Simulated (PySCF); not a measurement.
H₃Sn, doublet, geometry from GFN2-xTB (such geometries of metal compounds can be far from the true shape) (the spin is typed, not shown lowest) (all electrons, no relativity).

The PySCF input:
```python
from pyscf import gto, scf, dft

mol = gto.Mole()
mol.atom = '''
    Sn    0.04084427    0.00898098   -0.01840899
    H     0.03066635   -0.56882075    1.68073856
    H    -1.12406631    1.37170506    0.06541975
    H    -0.94881348   -1.25193342   -0.82570895
'''
mol.basis = '3-21g'
mol.spin = 1
mol.verbose = 4
mol.build()

mf = dft.UKS(mol)
mf.xc = 'camb3lyp'
mf.kernel()
```

Task: What does this run give for the nuclear repulsion energy, Mulliken (on the basis functions themselves) charges in atom order, dipole moment?

Result: 
```yaml
nuclear_repulsion_energy: 44.7994 Eh
Mulliken (on the basis functions themselves) charges in atom order: Sn1 0.40, H2 -0.13, H3 -0.13, H4 -0.13
dipole_moment: 1.19 D
```

These values belong to the state on which the SCF converged, which isn't shown to be the lowest.
